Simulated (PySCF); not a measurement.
H$_{3}$F$_{3}$InN, singlet, at a GFN2-xTB geometry (such geometries of metal compounds can be far from the true shape) (core potentials on In); DF-R2SCAN/def2-TZVP (PySCF).

PySCF was given this input:
```python
from pyscf import gto, scf, dft

mol = gto.Mole()
mol.atom = '''
    In   -0.02005362    0.13276182    0.17556089
    F     1.90108843    0.39279441    0.41405016
    F    -0.94912705   -1.18319077    1.28026546
    F    -1.05875624    1.49741502   -0.75937191
    N     0.18513249   -1.22564065   -1.62075642
    H    -0.31038702   -0.82031889   -2.41148338
    H    -0.21104212   -2.13734972   -1.40417687
    H     1.16928261   -1.33134370   -1.85602193
'''
mol.basis = 'def2-tzvp'
mol.ecp = {'In': 'def2-tzvp'}
mol.verbose = 4
mol.max_memory = 1800
mol.build()

mf = dft.RKS(mol)
mf.xc = 'r2scan'
mf = mf.density_fit(auxbasis='def2-universal-jkfit')
mf.kernel()
```

What the program printed (banner, timings and long lists left out):

```
PySCF version 2.14.0

[INPUT] verbose = 4
[INPUT] num. atoms = 8
[INPUT] num. electrons = 58
[INPUT] charge = 0
[INPUT] spin (= nelec alpha-beta = 2S) = 0
[INPUT] symmetry False subgroup None
[INPUT] Mole.unit = angstrom
[INPUT] Symbol           X                Y                Z      unit          X                Y                Z       unit  Magmom
[INPUT]  1 In    -0.020053620000   0.132761820000   0.175560890000 AA   -0.037895849606   0.250883479599   0.331762000285 Bohr   0.0
[INPUT]  2 F      1.901088430000   0.392794410000   0.414050160000 AA    3.592536471279   0.742273858160   0.782441404232 Bohr   0.0
[INPUT]  3 F     -0.949127050000  -1.183190770000   1.280265460000 AA   -1.793590181916  -2.235906508413   2.419351086140 Bohr   0.0
[INPUT]  4 F     -1.058756240000   1.497415020000  -0.759371910000 AA   -2.000759326274   2.829704282610  -1.435004936588 Bohr   0.0
[INPUT]  5 N      0.185132490000  -1.225640650000  -1.620756420000 AA    0.349849702859  -2.316125155634  -3.062785748431 Bohr   0.0
[INPUT]  6 H     -0.310387020000  -0.820318890000  -2.411483380000 AA   -0.586546460420  -1.550178036907  -4.557043142140 Bohr   0.0
[INPUT]  7 H     -0.211042120000  -2.137349720000  -1.404176870000 AA   -0.398811807548  -4.039005603216  -2.653509714749 Bohr   0.0
[INPUT]  8 H      1.169282610000  -1.331343700000  -1.856021930000 AA    2.209623895117  -2.515874970665  -3.507373128887 Bohr   0.0

nuclear repulsion = 294.596933442742
number of shells = 72
number of NR pGTOs = 299
number of NR cGTOs = 192
basis = def2-tzvp
ecp = {'In': 'def2-tzvp'}

******** <class 'pyscf.df.df_jk.DFRKS'> ********
method = DFRKS
initial guess = minao
damping factor = 0
level_shift factor = 0
DIIS = <class 'pyscf.scf.diis.CDIIS'>
diis_start_cycle = 1
diis_space = 8
diis_damp = 0
SCF conv_tol = 1e-09
SCF conv_tol_grad = None
SCF max_cycles = 50
direct_scf = False
XC library pyscf.dft.libxc version 7.1.2
    S. Lehtola, C. Steigemann, M. J. T. Oliveira, and M. A. L. Marques,  SoftwareX 7, 1–5 (2018)
XC functionals = r2scan
    J. W. Furness, A. D. Kaplan, J. Ning, J. P. Perdew, and J. Sun,  J. Phys. Chem. Lett. 11, 8208–8215 (2020)
    J. W. Furness, A. D. Kaplan, J. Ning, J. P. Perdew, and J. Sun,  J. Phys. Chem. Lett. 11, 9248–9248 (2020)
    J. W. Furness, A. D. Kaplan, J. Ning, J. P. Perdew, and J. Sun,  J. Phys. Chem. Lett. 11, 8208–8215 (2020)
    J. W. Furness, A. D. Kaplan, J. Ning, J. P. Perdew, and J. Sun,  J. Phys. Chem. Lett. 11, 9248–9248 (2020)
radial grids:
    Treutler-Ahlrichs [JCP 102, 346 (1995); DOI:10.1063/1.469408] (M4) radial grids

becke partition: Becke, JCP 88, 2547 (1988); DOI:10.1063/1.454033
pruning grids: <function nwchem_prune>
grids dens level: 3
symmetrized grids: False
atomic radii adjust function: <function treutler_atomic_radii_adjust>
small_rho_cutoff = 0
Set gradient conv threshold to 3.16228e-05
Initial guess from minao.
tot grids = 107992
init E= -513.603595346779
  HOMO = -0.69392651427745  LUMO = -0.574200529814043  gap/eV = 3.25791
cycle= 1 E= -545.501773318354  delta_E= -31.9  |g|= 2.22  |ddm|= 46.9

WARN: HOMO -0.0233229630697953 == LUMO -0.0233200895682799

cycle= 2 E= -542.137308585621  delta_E= 3.36  |g|= 4.47  |ddm|= 9.45
  HOMO = -0.314994457210666  LUMO = -0.131310756505002  gap/eV = 4.99829
cycle= 3 E= -546.399814659186  delta_E= -4.26  |g|= 0.37  |ddm|=  6.9
  HOMO = -0.297663519283755  LUMO = -0.095129730948937  gap/eV = 5.51123
cycle= 4 E= -546.392414553885  delta_E= 0.0074  |g|= 0.465  |ddm|= 0.601
  HOMO = -0.312614495414899  LUMO = -0.0886621480797771  gap/eV = 6.09405
cycle= 5 E= -546.431219774629  delta_E= -0.0388  |g|= 0.0761  |ddm|= 0.397
  HOMO = -0.309178116136883  LUMO = -0.0917460622103441  gap/eV = 5.91663
cycle= 6 E= -546.431936396962  delta_E= -0.000717  |g|= 0.0447  |ddm|= 0.11
  HOMO = -0.31359604302398  LUMO = -0.0938909720044521  gap/eV = 5.97848
cycle= 7 E= -546.432247172172  delta_E= -0.000311  |g|= 0.00567  |ddm|= 0.0326
  HOMO = -0.313796115704553  LUMO = -0.0938040969300467  gap/eV = 5.98629
cycle= 8 E= -546.432252147419  delta_E= -4.98e-06  |g|= 0.00222  |ddm|= 0.00486
  HOMO = -0.313795750506525  LUMO = -0.0937933282187338  gap/eV = 5.98657
cycle= 9 E= -546.432252634075  delta_E= -4.87e-07  |g|= 0.0014  |ddm|= 0.00222
  HOMO = -0.313832751810133  LUMO = -0.0937955849264398  gap/eV = 5.98752
cycle= 10 E= -546.43225294742  delta_E= -3.13e-07  |g|= 0.00016  |ddm|= 0.000951
  HOMO = -0.313842258910042  LUMO = -0.0938046187329888  gap/eV = 5.98753
cycle= 11 E= -546.432252952384  delta_E= -4.96e-09  |g|= 1.8e-05  |ddm|= 0.000143
  HOMO = -0.313841964115961  LUMO = -0.0938039086815685  gap/eV = 5.98754
cycle= 12 E= -546.432252952434  delta_E= -4.96e-11  |g|= 2.62e-06  |ddm|= 1.85e-05
  HOMO = -0.313842117338982  LUMO = -0.0938042262831722  gap/eV = 5.98754
Extra cycle  E= -546.432252952436  delta_E= -2.5e-12  |g|= 2.69e-06  |ddm|= 7.01e-06
converged SCF energy = -546.432252952436
```
